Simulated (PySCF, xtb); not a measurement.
Ge(H)(Me)2(OH) (C₂H₈GeO), SMILES [OH][GeH]([CH3])[CH3]. The values are those of a single conformer.

Harmonic wavenumbers (cm⁻¹) from GFN2-xTB (xtb) at its own minimum, in rising order: 106, 116, 154, 181, 187, 217, 535, 567, 582, 588, 616, 746, 794, 799, 800, 822, 1322, 1324, 1459, 1464, 1464, 1468, 1955, 3002, 3005, 3026, 3026, 3043, 3046, 3659.

### Question
What does PySCF with PBE0-D3(BJ)/def2-SVP give at its own minimum? (Estimate from the structure and the level; the computed values follow.)

### Answer
115, 125, 136, 173, 206, 215, 593, 598, 621, 682, 709, 744, 834, 845, 846, 905, 1250, 1255, 1427, 1428, 1433, 1439, 2165, 3061, 3062, 3167, 3168, 3180, 3180, 3912. Paired by order, the mean absolute difference is 67 cm⁻¹ and the zero-point energies are 57.3 and 59.3 kcal/mol.
